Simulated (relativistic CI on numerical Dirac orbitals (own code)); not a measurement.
Cm⁸⁴⁺: computed level list

These numbers are calculated, not measured: Dirac-Coulomb-Breit CI, separate exchange-only KLI orbitals for each configuration, QED by a radiative potential, unscaled Slater integrals (own radial code, finite nucleus).

CI space (outside the closed core [Ne]): 3s2, 3s.3p, 3p2, 3s.3d, 3d2, 3p.3d, 3p.4s, 3d.4s, 3s.4s, 3s.4p, 3s.4d, 3s.4f, 3s.5s, 3s.5p, 4s2, 3s.5d. Levels of other configurations are missing.

| No. | Configuration | Term | J | E (10³ cm⁻¹) | % | Lifetime (s) | jj configuration (%) |
| --- | --- | --- | --- | --- | --- | --- | --- |
| 1 | 3s2 | 1S | 0 | 0.0 | 99 |  | closed (99) |
| 2 | 3s.3p | 3P° | 0 | 1758.3 | 100 |  | 3s 3p1/2 (100) |
| 3 | 3s.3p | 3P° | 1 | 1947.9 | 69 | 2.60e-11 | 3s 3p1/2 (100) |
| 4 | 3p2 | 3P | 0 | 4157.2 | 67 | 4.24e-12 | 3p1/2^2 (99) |
| 5 | 3s.3p | 3P° | 2 | 12453.6 | 100 | 9.14e-11 | 3s 3p3/2 (100) |
| 6 | 3s.3p | 1P° | 1 | 12874.8 | 69 | 3.04e-14 | 3s 3p3/2 (100) |
| 7 | 3p2 | 1D | 2 | 14600.0 | 45 | 3.73e-13 | 3p1/2 3p3/2 (68) |
| 8 | 3p2 | 3P | 1 | 14679.6 | 99 | 4.25e-14 | 3p1/2 3p3/2 (99) |
| 9 | 3s.3d | 3D | 1 | 14847.4 | 99 | 5.14e-14 | 3s 3d3/2 (99) |
| 10 | 3s.3d | 3D | 2 | 15080.3 | 50 | 2.53e-14 | 3s 3d3/2 (68) |
| 11 | 3p.3d | 3F° | 2 | 16720.7 | 75 | 1.07e-11 | 3p1/2 3d3/2 (100) |
| 12 | 3s.3d | 3D | 3 | 17061.7 | 100 | 1.00e-12 | 3s 3d5/2 (100) |
| 13 | 3p.3d | 3D° | 1 | 17147.2 | 51 | 4.09e-14 | 3p1/2 3d3/2 (100) |
| 14 | 3s.3d | 1D | 2 | 17251.1 | 65 | 5.70e-13 | 3s 3d5/2 (98) |
| 15 | 3p.3d | 3P° | 2 | 19171.4 | 48 | 9.19e-13 | 3p1/2 3d5/2 (100) |
| 16 | 3p.3d | 3F° | 3 | 19215.7 | 47 | 1.15e-12 | 3p1/2 3d5/2 (100) |
| 17 | 3p2 | 3P | 2 | 25447.1 | 66 | 2.08e-14 | 3p3/2^2 (100) |
| 18 | 3p2 | 1S | 0 | 25672.6 | 67 | 2.09e-14 | 3p3/2^2 (100) |
| 19 | 3p.3d | 3D° | 2 | 27587.3 | 53 | 2.38e-14 | 3p3/2 3d3/2 (100) |
| 20 | 3p.3d | 3F° | 3 | 27694.6 | 52 | 2.51e-14 | 3p3/2 3d3/2 (99) |
| 21 | 3p.3d | 3P° | 0 | 27702.6 | 100 | 2.33e-14 | 3p3/2 3d3/2 (100) |
| 22 | 3p.3d | 3P° | 1 | 27703.0 | 56 | 2.35e-14 | 3p3/2 3d3/2 (100) |
| 23 | 3p.3d | 3F° | 4 | 29673.9 | 100 | 4.38e-14 | 3p3/2 3d5/2 (100) |
| 24 | 3p.3d | 1D° | 2 | 29802.2 | 44 | 4.00e-14 | 3p3/2 3d5/2 (100) |
| 25 | 3d2 | 3F | 2 | 29858.6 | 70 | 2.78e-14 | 3d3/2^2 (100) |
| 26 | 3p.3d | 3D° | 3 | 29997.8 | 67 | 4.01e-14 | 3p3/2 3d5/2 (100) |
| 27 | 3p.3d | 1P° | 1 | 30145.8 | 62 | 3.77e-14 | 3p3/2 3d5/2 (100) |
| 28 | 3d2 | 3P | 0 | 30172.7 | 65 | 2.63e-14 | 3d3/2^2 (100) |
| 29 | 3d2 | 3F | 3 | 32026.5 | 100 | 5.36e-14 | 3d3/2 3d5/2 (100) |
| 30 | 3d2 | 3P | 2 | 32157.6 | 50 | 5.10e-14 | 3d3/2 3d5/2 (100) |
| 31 | 3d2 | 1G | 4 | 32188.2 | 76 | 5.65e-14 | 3d3/2 3d5/2 (100) |
| 32 | 3d2 | 3P | 1 | 32228.9 | 100 | 4.98e-14 | 3d3/2 3d5/2 (100) |
| 33 | 3d2 | 3F | 4 | 34290.5 | 76 | 5.50e-13 | 3d5/2^2 (100) |
| 34 | 3d2 | 1D | 2 | 34414.1 | 48 | 4.71e-13 | 3d5/2^2 (100) |
| 35 | 3d2 | 1S | 0 | 34723.6 | 64 | 3.57e-13 | 3d5/2^2 (100) |
| 36 | 3s.4s | 3S | 1 | 49785.7 | 100 | 3.77e-15 | 3s 4s (100) |
| 37 | 3s.4s | 1S | 0 | 49972.6 | 100 | 3.88e-15 | 3s 4s (100) |
| 38 | 3s.4p | 3P° | 0 | 50690.2 | 100 | 1.35e-14 | 3s 4p1/2 (100) |
| 39 | 3s.4p | 3P° | 1 | 50704.6 | 67 | 4.40e-15 | 3s 4p1/2 (100) |
| 40 | 3p.4s | 3P° | 0 | 51853.4 | 100 | 4.99e-15 | 3p1/2 4s (100) |
| 41 | 3p.4s | 3P° | 1 | 51864.4 | 67 | 4.29e-15 | 3p1/2 4s (100) |
| 42 | 3s.4p | 3P° | 2 | 55035.4 | 100 | 2.37e-14 | 3s 4p3/2 (100) |
| 43 | 3s.4p | 1P° | 1 | 55088.0 | 67 | 6.83e-15 | 3s 4p3/2 (100) |
| 44 | 3s.4d | 3D | 1 | 55904.9 | 100 | 3.02e-15 | 3s 4d3/2 (100) |
| 45 | 3s.4d | 3D | 2 | 55913.2 | 61 | 3.03e-15 | 3s 4d3/2 (100) |

Energies count from the lowest computed level; ° marks odd parity; lifetimes are radiative, by E1, M1, E2, M2 decay to levels of this space only; some are left blank where a channel outside the calculation adds to the decay or the decay crosses a small, uncertain gap. Filled j subshells are mostly left out of the jj labels.

The mean weight of the leading LS term, summed over parents, in these 45 levels is 75 %, and that of the leading jj configuration (from the same eigenvectors) 98 %, so jj coupling describes them better and the LS labels are nominal.

At this charge energies of transitions that change n are usually good to better than 1 %, and those within a shell (Δn = 0) to a few per cent.

LS names give the leading component of a level, which can be under half, so a name can repeat, a term be missing and a line seem to break the LS rules.

Timing: the calculation behind this needed 0.69 s on one thread (processor not recorded).
